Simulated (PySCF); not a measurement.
Species: C6H8NSi (doublet state).
Structure used (GFN2-xTB), in Å, numbered top down from 1:
```
atom  x, y, z in Å
C1    -2.5790    0.7717   -1.6918
C2    -1.7637    0.0426   -1.2054
C3    -0.7784   -0.8022   -0.5647
C4    -0.1469   -0.0966    0.6466
C5     0.8320   -1.0381    1.3500
Si6    0.7205    1.5178    0.1227
C7     2.0624    1.2083   -1.0841
N8     2.8279    1.0402   -1.9321
H9    -3.2960    1.3880   -2.1457
H10   -0.0022   -1.0602   -1.2924
H11   -1.2615   -1.7311   -0.2429
H12   -0.9527    0.1482    1.3495
H13    1.6525   -1.3053    0.6858
H14    1.2516   -0.5714    2.2394
H15    0.3291   -1.9553    1.6570
H16    1.0968    2.4522    1.1737
```

The hyperfine couplings belong to this conformer and change with its torsions.

Identity: `C#CC[C@H]([SiH]C#N)C` [radical].

Method used: PySCF, UKS B3LYP, pcH-1 on C H N Si, non-relativistic, mean-field spin-orbit, GIAO. One conformer (not necessarily the lowest) at the GFN2-xTB geometry, without solvent, vibrations or thermal averaging. The geometry wasn't refined by DFT: couplings that depend on bond lengths, twists or pyramidal angles can differ widely from those at the functional's own minimum, by a factor of two or more for some ions and for spin on atoms past the first row. The SCF solution wasn't tested for stability.

Task: Break the g tensor into its mass correction, gauge correction and orbital-Zeeman/spin–orbit terms.

Result: 
```tsv
Δg (ppm)	1	2	3
relativistic mass correction	-153	-153	-153
gauge correction	13	43	44
orbital Zeeman/spin–orbit	-110	605	1579
total	-249	495	1470
```

So g = 2.00207, 2.00281, 2.00379 and g_iso = 2.00289; the tensor is rhombic: the two nearest values differ by 43 % of g3 − g1. 

Task: What are the electron Larmor frequencies g μB B/h along the three axes at 340 mT?

Result: 9.5273, 9.5308, 9.5355 GHz for g1, g2 and g3, a range of 8.2 MHz.

Task: What effective moment and Curie constant follow for a powder?

Result: With the mean of g² = 4.0116 and S(S+1) = 0.75: μ_eff = √(⟨g²⟩S(S+1)) = 1.735 μB and χT = 0.12505·⟨g²⟩·S(S+1) = 0.376 cm³ K/mol (cgs; spin-Hamiltonian part alone).

Task: In a frozen sample, at which fields do the three g values resonate at 9.5, 34, 94 and 263 GHz (hyperfine left aside), and which band first spreads them over more than twice a line width of 0.5 mT?

Result: 
```json
{"band": "X", "GHz": "9.5", "B(g3) mT": "338.73", "B(g2) mT": "338.90", "B(g1) mT": "339.03", "spread mT": "0.29"}
{"band": "Q", "GHz": "34.0", "B(g3) mT": "1212.31", "B(g2) mT": "1212.90", "B(g1) mT": "1213.36", "spread mT": "1.04"}
{"band": "W", "GHz": "94.0", "B(g3) mT": "3351.69", "B(g2) mT": "3353.33", "B(g1) mT": "3354.57", "spread mT": "2.88"}
{"band": "J", "GHz": "263.0", "B(g3) mT": "9377.61", "B(g2) mT": "9382.18", "B(g1) mT": "9385.66", "spread mT": "8.05"}
```

The spread grows in proportion to the frequency. Q band is the first where it exceeds 1.0 mT.

Largest spin populations (Mulliken): Si6 (+0.93), N8 (+0.15) and C7 (-0.08). The angles at Si6 add up to 342.6°, so it is pyramidal.

The HOMO–LUMO gaps are 5.20 eV among the α and 4.77 eV among the β orbitals.

Time: 1.7 min (grids of density and orbitals included); peak memory 1.1 GiB. Hardware: one thread of an Arm Neoverse V2, no GPU, shared host with 96 logical CPUs at a one-minute load of 36.
